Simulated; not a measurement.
The numbers below are computed, except where a source is named.
Mg VI, 7 electrons, occupied as [He] 2s2 2p(up 2, down 1) (spins set by hand, not the high-spin state).

Code: a radial shooting solver on a logarithmic mesh with Libxc functionals. Model: non-relativistic Kohn-Sham, TPSS, spin-polarised, spherical densities, point nucleus; meta-GGA in the generalised Kohn-Sham scheme.

Energy parts (eV):
part                      energy
total                  -5082.549
kinetic                 5076.746
electron-nucleus      -11296.705
Hartree                 1490.110
exchange-correlation    -352.699

Orbitals (lengths in bohr, moments of r in powers of bohr; r(max) is where P^2 peaks):
| orbital | occ. | eigenvalue (eV) | <r> | r(max) | <1/r> |
|---|---|---|---|---|---|
| 1s up | 1 | -1409.920 | 0.1306 | 0.08540 | 11.60 |
| 1s down | 1 | -1408.090 | 0.1304 | 0.08537 | 11.61 |
| 2s up | 1 | -197.1842 | 0.6257 | 0.5164 | 2.335 |
| 2s down | 1 | -193.4680 | 0.6299 | 0.5188 | 2.316 |
| 2p up | 2 | -166.4043 | 0.5735 | 0.4346 | 2.249 |
| 2p down | 1 | -162.2298 | 0.5795 | 0.4376 | 2.230 |

The highest occupied level is 2p down at -162.23 eV. The density falls to 0.001 e/bohr^3 at r = 1.77 bohr. Summed over all electrons, <r^2> = 2.201 bohr^2, which gives a Langevin (diamagnetic) susceptibility term of -1.74 x 10^-6 cm^3/mol. The electron density at the nucleus is 1110 e/bohr^3.

Timing: the run behind this needed 0.21 s (wall time) on one thread (processor not recorded).
